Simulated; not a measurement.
Lr II, configuration [Xe] 4f14 5d10 5f14 6p6 7s2 6d2 (not the ground configuration).

Calculated with a radial shooting solver on a logarithmic mesh with Libxc functionals: Dirac Kohn-Sham, exchange-only LDA, spin-unpolarised, spherical densities, finite nucleus; open shells fill j = l - 1/2 first; Fermi nuclear charge, rms radius 5.95 fm (estimated from 0.836 A^(1/3) + 0.57 fm).

Energy parts (eV):
part                   energy
total             -1025644.42
kinetic            1349417.10
electron-nucleus  -2734208.99
Hartree             374496.38
exchange            -15348.91

Orbitals (lengths in bohr, moments of r in powers of bohr; <r^-3> diverges for s and p1/2):
| orbital | occ. | eigenvalue (eV) | <1/r> | <r> | <r^-3> |
|---|---|---|---|---|---|
| 1s1/2 | 2 | -153158.1 | 152.4 | 0.01144 | - |
| 2s1/2 | 2 | -29933.82 | 39.68 | 0.04707 | - |
| 2p1/2 | 2 | -29045.23 | 39.85 | 0.03734 | - |
| 2p3/2 | 4 | -22222.26 | 26.01 | 0.04919 | 53680 |
| 3s1/2 | 2 | -7827.188 | 14.20 | 0.1234 | - |
| 3p1/2 | 2 | -7405.462 | 14.16 | 0.1150 | - |
| 3p3/2 | 4 | -5787.924 | 10.47 | 0.1361 | 14000 |
| 3d3/2 | 4 | -5122.235 | 10.38 | 0.1165 | 2522 |
| 3d5/2 | 6 | -4818.796 | 9.734 | 0.1225 | 1800 |
| 4s1/2 | 2 | -2128.932 | 6.089 | 0.2658 | - |
| 4p1/2 | 2 | -1929.460 | 5.993 | 0.2621 | - |
| 4p3/2 | 4 | -1484.386 | 4.728 | 0.3021 | 3929 |
| 4d3/2 | 4 | -1169.554 | 4.560 | 0.2948 | 681.0 |
| 4d5/2 | 6 | -1091.988 | 4.331 | 0.3061 | 470.5 |
| 4f5/2 | 6 | -676.6862 | 4.102 | 0.2874 | 123.8 |
| 4f7/2 | 8 | -654.7609 | 4.017 | 0.2927 | 113.9 |
| 5s1/2 | 2 | -509.9867 | 2.785 | 0.5358 | - |
| 5p1/2 | 2 | -425.5207 | 2.677 | 0.5495 | - |
| 5p3/2 | 4 | -306.5537 | 2.185 | 0.6328 | 1042 |
| 5d3/2 | 4 | -182.9481 | 1.968 | 0.6860 | 156.6 |
| 5d5/2 | 6 | -165.5219 | 1.874 | 0.7138 | 105.8 |
| 6s1/2 | 0 | -84.2699 | 1.172 | 1.161 | - |
| 6p1/2 | 2 | -57.8242 | 1.055 | 1.274 | - |
| 6p3/2 | 4 | -37.9232 | 0.8455 | 1.533 | 162.0 |
| 5f5/2 | 6 | -27.6863 | 1.395 | 0.9473 | 16.45 |
| 5f7/2 | 8 | -24.9109 | 1.355 | 0.9758 | 14.68 |
| 7s1/2 | 2 | -11.9750 | 0.4180 | 3.024 | - |
| 6d3/2 | 2 | -10.3891 | 0.5651 | 2.274 | 11.60 |
| 6d5/2 | 0 | -9.1620 | 0.5255 | 2.436 | 7.202 |
| 7p1/2 | 0 | -7.2237 | 0.3358 | 3.728 | - |
| 7p3/2 | 0 | -5.4369 | 0.2760 | 4.493 | 14.84 |
| 7d3/2 | 0 | -1.8777 | 0.1499 | 8.447 | 0.7662 |
| 7d5/2 | 0 | -1.7932 | 0.1430 | 8.887 | 0.5188 |
| 6f5/2 | 0 | -0.9231 | 0.07862 | 15.08 | 0.003730 |
| 6f7/2 | 0 | -0.9226 | 0.07846 | 15.11 | 0.003827 |

The highest occupied level is 6d3/2 at -10.389 eV. The configuration is held as typed, so some empty levels lie below it. Summed over all electrons, <r^2> = 74.70 bohr^2, which gives a Langevin (diamagnetic) susceptibility term of -59.2 x 10^-6 cm^3/mol. The electron density at the nucleus is 1.566e+07 e/bohr^3.

Run time: the run behind this took 0.21 s (wall time) on one thread (processor not recorded).
